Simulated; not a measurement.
`[CH3][GeH]([F])[N]=C=O` at its PBE0-D4/def2-TZVP geometry, where that method's forces vanish. Total charge 0; spin multiplicity 1.

```xyz
10

C     1.4750   -0.1748    0.8812
Ge   -0.3642    0.2347    0.5022
F    -0.5094    1.9540    0.2907
N    -0.8017   -0.5025   -1.1089
C    -1.5733   -0.3418   -2.0162
O    -2.2863   -0.2478   -2.9308
H     1.6089   -1.2553    0.9471
H     2.0996    0.2135    0.0765
H     1.7758    0.2827    1.8238
H    -1.4244   -0.1626    1.5344
```

Q: What forces (eV/Å) does r2SCAN-D4/def2-TZVPP give on these atoms? (An estimate is asked.)

A: The calculation gave: 
```
C1   0.019 -0.005  0.001
Ge2 -0.035 -0.035  0.067
F3   0.003  0.032 -0.008
N4   0.282 -0.088  0.257
C5   0.034  0.050  0.142
O6  -0.307  0.027 -0.421
H7   0.000  0.026 -0.002
H8  -0.017 -0.008  0.016
H9  -0.008 -0.012 -0.024
H10  0.028  0.013 -0.029
```

Wall-clock times of runs on this molecule (10 atoms): PBE0-D4/def2-TZVPP single point, 3.5 s; PBE0-D4/def2-TZVP vibrational analysis, 3.3 min. They ran on 4 threads of Arm Neoverse V2. The hosts were shared, and the program was a development build.
